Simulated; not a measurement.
The numbers below are computed, except where a source is named.
Problem. Bk4+, 93 electrons, occupied as [Xe] 4f14 5d10 5f7 6s1.75 6p6 7s0.25 (fractional occupations, a model configuration). Code: a radial shooting solver on a logarithmic mesh with Libxc functionals. Model: Dirac Kohn-Sham, PBE, spin-unpolarised, spherical densities, finite nucleus; open shells are shared between the two j in proportion to 2j + 1; Fermi nuclear charge, rms radius 5.82 fm (estimated from 0.836 A^(1/3) + 0.57 fm).

Spin-orbit splittings of the eigenvalues, e(l+1/2) - e(l-1/2), with zeta = 2 splitting/(2l+1) and mean radii in bohr:

shell  occ.  splitting (eV)  zeta (eV)  <r> j=l-1/2  <r> j=l+1/2
2p        6            4996       3331      0.04177      0.05270
3p        6            1167      778.0       0.1271       0.1467
3d       10           229.3      91.73       0.1260       0.1317
4p        6           312.4      208.2       0.2909       0.3287
4d       10           56.35      22.54       0.3233       0.3344
4f       14           15.34      4.381       0.3189       0.3242
5p        6           78.76      52.51       0.6213       0.7007
5d       10           11.82      4.728       0.7702       0.7972
5f        7           1.703     0.4866        1.096        1.121
6p        6               ?          ?        1.421        1.629

Estimate the 6p splitting.

Solution. 14.10 eV (zeta = 9.398 eV).

Cost: the run behind this took 0.2 s of wall time on one thread (processor not recorded).
